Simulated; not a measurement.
Reactions of `CC=C=CC`.

Isolated molecules relaxed with PBE0-D4/def2-TZVP; ΔE leaves out vibrations. CCSD(T)/CBS is the MP2 limit (def2-TZVPP, def2-QZVPP) plus CCSD(T) − MP2 in def2-TZVPP, frozen cores. This one scheme is used for every species. DFT in def2-TZVPP. Triplets are unrestricted, without spin–orbit coupling. def2 core potentials past Kr. For Sn outer-core shells are correlated without core-valence functions, which leaves a few kJ/mol of doubt a bond. One conformer a species, not always the lowest.

| reaction | ωB97X-V (kJ/mol) | CCSD(T)/CBS(def2) (kJ/mol) |
| --- | --- | --- |
| `CC=C=CC` + HCl → `CC=C=CCl` + CH₄ | 24 | 26 |
| `CC=C=CC` + NH₃ → `CC=C=CN` + CH₄ | 17 | 23 |
| `CC=C=CC` + H₂ → `C=C=CC` + CH₄ | -62 | -61 |
| `CC=C=CC` + `[OH][SnH2][OH]` → `C[O][SnH2][OH]` + `C=C=CC` | 68 | 72 |
| `CC=C=CC` → `C=C1CC1C` | 17 | 29 |
| `CC=C=CC` → `C=C=CC` + `[CH2]` (triplet) | 453 | 443 |

Largest T1 diagnostic: 0.014, for `[OH][SnH2][OH]`.

Wall times of runs on species here: MP2/def2-QZVPP single point (7 runs), 5.5 to 32 s each. They ran on 2 to 4 threads of various AMD EPYC, Arm Neoverse and Intel Xeon processors (where recorded), plus one NVIDIA H100 GPU for one of the runs. Some shared hosts and GPUs; development build.
